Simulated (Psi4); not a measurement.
Here is a job for Psi4.
```
memory 2 GB

molecule mol {
0 1
  O     1.206726    0.366445    0.006425
  C     0.012482    0.452287    0.003270
  H    -0.488522    1.441926    0.008759
  C    -0.943930   -0.697041   -0.007958
  H    -0.410360   -1.643669   -0.013036
  H    -1.585889   -0.636922    0.869088
  H    -1.580345   -0.624370   -0.888089
}

set basis cc-pvdz
set reference rhf
set freeze_core true

energy('qcisd(t)')
print_variables()
```

What does this run give for the total energy, MP2 correlation energy, number of basis functions, nuclear repulsion energy?


The total energy comes out as -153.4282 Eh and the MP2 correlation energy is -0.4560 Eh. The number of basis functions comes out as 62 and the nuclear repulsion energy is 70.0715 Eh.
